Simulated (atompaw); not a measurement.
## Pd (Z = 46): PAW (atompaw) pseudisation with PBE, scalar-relativistic reference atom.

The input file (atompaw 4.2.0.5):

```
Pd 46
GGA-PBE scalarrelativistic loggrid 1500 logderivrange -2 5 176
5 5 4 0 0 0
5 0 0
5 1 0
4 2 9.75
0 0 0
c
c
c
c
v
c
c
c
v
c
v
2
3.00 2.65 2.80 2.80
y
1.7
n
y
0.7
n
y
3.6
n
bloechl sinc
bessel
PWSCFOUT
UPFDX 0.0125d0 UPFXMIN -7.d0 UPFZMESH 46.d0
END
```

Command:

```bash
atompaw < Pd.input > Pd.log
```

The program printed (summary file):

```
[... start of the log left out ...]

 Exchange-correlation type: GGA, Perdew-Burke-Ernzerhof

 Radial integration grid is logarithmic
 r0 =   1.8796965E-04 h =   8.6466038E-03   n =      1500 rmax =   8.0000000E+01

 Scalar relativistic calculation

 SCatom converged in   2 iterations
   nz     =  46.00
   delta  =       4.684772854743E-18

 Valence Electron Orbital energies:
  n  l      occupancy      energy
   5  0      0.0000000E+00 -3.7317400E-01
   5  1      0.0000000E+00 -1.1310167E-01
   4  2      9.7500000E+00 -4.7308679E-01

 Total energy
   Total                    :   -10091.68685226950583
   Valence                  :     -330.75745526137274

 PAW parameters:
       lmax =            2
         rc =    3.0189343219928033
        irc =         1121
   rc_shape =    2.6516874646867503
    rc_vloc =    2.8171524521892519
    rc_core =    2.8171524521892519

iter nodes cp cpmin cpmax 999 1 1.0141769E+01 -1.0000000E+02 1.0879728E+01
iter nodes del 999 1 10.323030054573529
bsolv iter cp 1000 10.634904904972922
iter nodes cp cpmin cpmax 1000 1 1.0634905E+01 -1.0000000E+02 1.0879728E+01
iter nodes del 1000 1 5.7715257480117854
terminating projector 1000
```

The run stopped because the iteration for the Blöchl projector did not settle.

The run took about 21 s on one core of a shared server CPU.
